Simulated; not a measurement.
Problem. Species: Rf88+. Configuration: [Ne] 3s2 3p4 (the NIST ground configuration). Calculated with a radial shooting solver on a logarithmic mesh with Libxc functionals: scalar-relativistic Kohn-Sham, r2SCAN, spin-polarised, spherical densities, finite nucleus; open shells are filled with parallel spins first (spin-orbit coupling, left out, can overturn this in heavy ions); meta-GGA in the generalised Kohn-Sham scheme; Fermi nuclear charge, rms radius 5.95 fm (estimated from 0.836 A^(1/3) + 0.57 fm). Some entries of the table are withheld. Estimate them.

orbital,occ.,eigenvalue (hartree),r(max) (bohr)
1s up,1,-6124.615,0.006349
1s down,1,-6123.942,0.006349
2s up,1,-1455.341,(1)
2s down,1,-1455.059,(2)
2p up,3,-1213.594,0.03498
2p down,3,-1213.085,0.03499
3s up,1,-576.5792,0.1091
3s down,1,-574.9864,0.1091
3p up,3,(3),0.1135
3p down,1,(4),0.1135

Solution. 
(1) 2s up r(max) (bohr): 0.03930
(2) 2s down r(max) (bohr): 0.03931
(3) 3p up eigenvalue (hartree): -507.6998
(4) 3p down eigenvalue (hartree): -506.1219

Cost: the run behind this took 0.09 s on one thread (processor not recorded).
